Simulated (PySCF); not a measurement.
Identify the compound

Molecular formula: C4H9NOSi. Simulated spectra:

¹H NMR (400 MHz, computed): δ 8.49 (s, 1H), 6.10 (br s, 1H), 5.43 (br s, 1H), 5.09 (s, 2H), 4.56 (br s, 1H), 2.04 (s, 3H).

¹³C{¹H} NMR (computed): δ 167.9 (CH), 150.4 (C), 130.8 (CH2), 26.8 (CH3).

How the numbers were obtained: shieldings: GIAO PBE0/pcSseg-1, coordinates at the GFN2-xTB level, in PySCF 2.14.0 with density-fitted response routines (one computed conformer, no solvent model, rapidly exchanging positions averaged, non-relativistic Hamiltonian).

Scale: ¹H (31.72 ppm), ¹³C (186.93 ppm) vs TMS (reference shieldings calculated alike).

Which candidate is it?
A. CN[Si@@H]1C=CCO1
B. C=C(C)[SiH2]NC=O
C. C=N[SiH2]C(=C)OC
D. C=C([SiH2]N)C(C)=O
E. C=C[SiH2]NC(C)=O
F. NC(=O)C/C=C\[SiH3]

Results:

B. 

1. The formula gives 2 degrees of unsaturation (no ring in the answer).
2. 4 carbon signals for 4 carbons: no two carbons are equivalent.
3. Carbon types of the structure: 1 × C, 1 × CH, 1 × CH2, 1 × CH3, leaving 3 H on heteroatoms.
4. δC 167.9: amide carbonyl carbon; lone-pair donation from the attached heteroatom keeps it upfield of a ketone carbonyl.
5. δC 150.4: fully substituted alkene carbon; the olefinic region.
6. δC 130.8: terminal =CH2 carbon; the olefinic region.
7. δC 26.8: allylic methyl carbon; a saturated carbon with 1 carbon neighbour and no heteroatom attached.
8. δH 2.04: hydrogen on an allylic methyl carbon; allylic position.

The others: C=C[SiH2]NC(C)=O has carbons computed at 177.9, 141.8, 139.1, 24.3; C=C([SiH2]N)C(C)=O would give 4 signals for carbon-bound and other non-exchanging H, not 5; C=N[SiH2]C(=C)OC would give 6 signals for carbon-bound and other non-exchanging H, not 5; NC(=O)C/C=C\[SiH3] would give 4 signals for carbon-bound and other non-exchanging H, not 5; CN[Si@@H]1C=CCO1 would give 6 signals for carbon-bound and other non-exchanging H, not 5.

The OH or NH signal is concentration- and solvent-dependent in practice; the value given is the gas-phase one. Shifts are as computed. Against solution values, carbons near 30 ppm lie about +3 ppm off and those near 130 ppm about +5 ppm. Of 1309 compounds with measured shifts, 239 miss one by over three times the rms of a fit or turn the order of signals round; such compounds aren't used in these exercises. The C=O carbon of an acid or of an amide with N–H lies up to 10 ppm further downfield in solution, through hydrogen bonding that the calculation lacks. Multiplicities follow the n + 1 count of equivalent neighbours, as no J values were calculated; m marks all less simple cases, F and P coupling included.

Time and hardware: 6 timed runs behind this (PBE0/pcSseg-1 NMR shielding; inputs of 16 atoms) took 23 to 55 s of wall time each (median 43 s), on one thread of various Arm Neoverse processors. The hosts were shared with other jobs, which can slow a run.
